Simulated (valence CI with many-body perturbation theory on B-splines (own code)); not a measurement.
# Which ion has this spectrum?

A relativistic CI+MBPT calculation for an atom or ion with 71 electrons gives these levels (cm⁻¹):

| J | Parity | E | g |
| --- | --- | --- | --- |
| 3/2 | even | 0 | 0.74 |
| 5/2 | even | 170925 | 1.06 |
| 3/2 | even | 183001 | 1.17 |
| 7/2 | even | 194791 | 1.04 |
| 9/2 | even | 195061 | 1.04 |
| 1/2 | even | 195237 | 1.81 |
| 5/2 | even | 246286 | 1.23 |
| 7/2 | even | 362036 | 1.13 |
| 9/2 | even | 373756 | 1.14 |
| 3/2 | even | 382376 | 1.11 |
| 1/2 | even | 388893 | 1.52 |
| 5/2 | even | 390503 | 1.32 |
| 11/2 | even | 395033 | 1.09 |
| 5/2 | even | 411774 | 1.09 |

The energies are calculated, and their last digits are not significant.

Which is it?
A. Md30+
B. Db34+
C. Fm29+
D. Lr32+

D. Lr32+, ground level (5d3/2^3) J=3/2.

Time and hardware: the calculation behind this needed 78 s of wall time on one thread of Arm Neoverse V1. The host was shared with other jobs.
